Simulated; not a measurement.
The thorium ion Th2+, 88 electrons, occupied as [Xe] 4f14 5d10 5f1 6s1.75 6p6 6d1 7s0.25 (fractional occupations, a model configuration). Calculated with a radial shooting solver on a logarithmic mesh with Libxc functionals: Dirac Kohn-Sham, LDA (Slater exchange, Perdew-Wang correlation), spin-unpolarised, spherical densities, finite nucleus; open shells are shared between the two j in proportion to 2j + 1; Fermi nuclear charge, rms radius 5.7848 fm.

Spin-orbit splittings of the eigenvalues, e(l+1/2) - e(l-1/2), with zeta = 2 splitting/(2l+1) and mean radii in bohr:

| shell | occ. | splitting (eV) | zeta (eV) | <r> j=l-1/2 | <r> j=l+1/2 |
|---|---|---|---|---|---|
| 2p | 6 | 3429 | 2286 | 0.04747 | 0.05742 |
| 3p | 6 | 785.2 | 523.5 | 0.1431 | 0.1610 |
| 3d | 10 | 161.3 | 64.52 | 0.1390 | 0.1444 |
| 4p | 6 | 202.6 | 135.1 | 0.3304 | 0.3667 |
| 4d | 10 | 37.50 | 15.00 | 0.3645 | 0.3755 |
| 4f | 14 | 9.560 | 2.731 | 0.3677 | 0.3732 |
| 5p | 6 | 46.66 | 31.11 | 0.7286 | 0.8088 |
| 5d | 10 | 6.826 | 2.730 | 0.9164 | 0.9455 |
| 5f | 1 | 0.6225 | 0.1779 | 1.602 | 1.646 |
| 6p | 6 | 7.738 | 5.159 | 1.729 | 1.953 |
| 6d | 1 | 0.6287 | 0.2515 | 2.770 | 2.868 |
| 6f | 0 | 0.03761 | 0.01074 | 6.498 | 6.562 |
| 7p | 0 | 1.287 | 0.8578 | 4.198 | 4.624 |

Cost: the calculation behind this took 0.24 s on one thread (processor not recorded).
